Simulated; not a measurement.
The numbers below are computed, except where a source is named.
Task: All-electron atom: At+ in [Hg] 6p4. Level of theory: scalar-relativistic Kohn-Sham, Slater X-alpha with alpha = 1.023, spin-unpolarised, spherical densities, finite nucleus; Fermi nuclear charge, rms radius 5.5391 fm (a radial shooting solver on a logarithmic mesh with Libxc functionals). Some entries of the table are withheld. Estimate them.

orbital  occ.  eigenvalue (hartree)  <1/r> (bohr^-1)
1s          2             -3538.460            107.3
2s          2                   (1)            25.29
2p          6             -549.6027            21.93
3s          2             -158.5149            9.382
3p          6             -131.4406            8.418
3d         10             -105.0371              (2)
4s          2             -38.09499            4.070
4p          6             -29.17859            3.644
4d         10             -19.22071            3.292
4f         14              -8.29047            2.931
5s          2              -7.61775              (3)
5p          6              -5.00656              (4)
5d         10              -2.08231            1.209
6s          2              -1.17872           0.6995
6p          4              -0.64215              (5)

Result: 
(1) 2s eigenvalue (hartree): -644.7552
(2) 3d <1/r> (bohr^-1): 7.881
(3) 5s <1/r> (bohr^-1): 1.768
(4) 5p <1/r> (bohr^-1): 1.527
(5) 6p <1/r> (bohr^-1): 0.5464

Run time: the calculation behind this took 0.21 s of wall time on one thread (processor not recorded).
